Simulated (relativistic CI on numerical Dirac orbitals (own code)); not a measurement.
**Slater and spin-orbit integrals, Og III**

Method of calculation: Dirac-Coulomb-Breit CI, orbitals from a KLI potential per configuration, a model potential for QED, valence Slater integrals scaled by 0.85, P86 correlation energy added to each configuration (own radial code, finite nucleus).

Slater integrals F^k, G^k are unscaled and averaged over j, outside the closed core [Rn] 5f14 6d10; ζ comes from projecting the Hamiltonian with its Breit term on Σ l·s of the shell.

- 7s²7p⁴: F^2(7p,7p) = 43543, ζ(7p) = 64272 cm⁻¹; <r>(7p) = 2.42, <r^2>(7p) = 6.639 (bohr units).
- 7s²7p³7d: F^2(7p,7p) = 44232, ζ(7p) = 67225, F^2(7p,7d) = 25759, G^1(7p,7d) = 22771, G^3(7p,7d) = 14758, ζ(7d) = 954.37 cm⁻¹; <r>(7p) = 2.383, <r^2>(7p) = 6.437, <r>(7d) = 3.909, <r^2>(7d) = 17.2 (bohr units).
- 7s²7p³8s: F^2(7p,7p) = 44289, ζ(7p) = 67172, G^1(7p,8s) = 11081 cm⁻¹; <r>(7p) = 2.379, <r^2>(7p) = 6.42, <r>(8s) = 4.067, <r^2>(8s) = 18.31 (bohr units).

In this model ζ of a weakly bound d, f or g electron outside closed shells comes out too small, for d by up to a factor of two or three and at times with the wrong sign; that of an outer p electron is too small as well.

Correlation outside the listed configurations is missing or only estimated: errors of thousands of cm⁻¹ between configurations and terms are usual at this charge. Rates and lifetimes follow the computed energies and can be off by large factors. The fine structure of a lone outer electron comes out too small, for d and f at times inverted, and misplaced configurations move strength between like terms.

Averages of the first 10 configurations, taken without configuration mixing, which lowers the lowest level and can move excited configurations by several eV; other configurations of the list can lie among them:

| Configuration | Parity | States | Average energy above the lowest level (eV) |
| --- | --- | --- | --- |
| 7s²7p⁴ | even | 15 | 8.4 |
| 7s²7p³7d | odd | 200 | 24.2 |
| 7s²7p³8s | odd | 40 | 21.4 |
| 7s7p⁵ | odd | 12 | 31.2 |
| 7s²7p³7f | even | 280 | 31.4 |
| 7s²7p³8p | even | 120 | 26.1 |
| 7s²7p³6f | even | 280 | 27.6 |
| 7s²7p³9s | odd | 40 | 29.1 |
| 7s²7p³8d | odd | 200 | 30.3 |
| 7s²7p³9p | even | 120 | 31.0 |

Cost: the calculation behind this took 6.6 s (wall time) on one thread of Intel Xeon Platinum 8259CL (Skylake/Cascade Lake). The host was shared with other jobs.
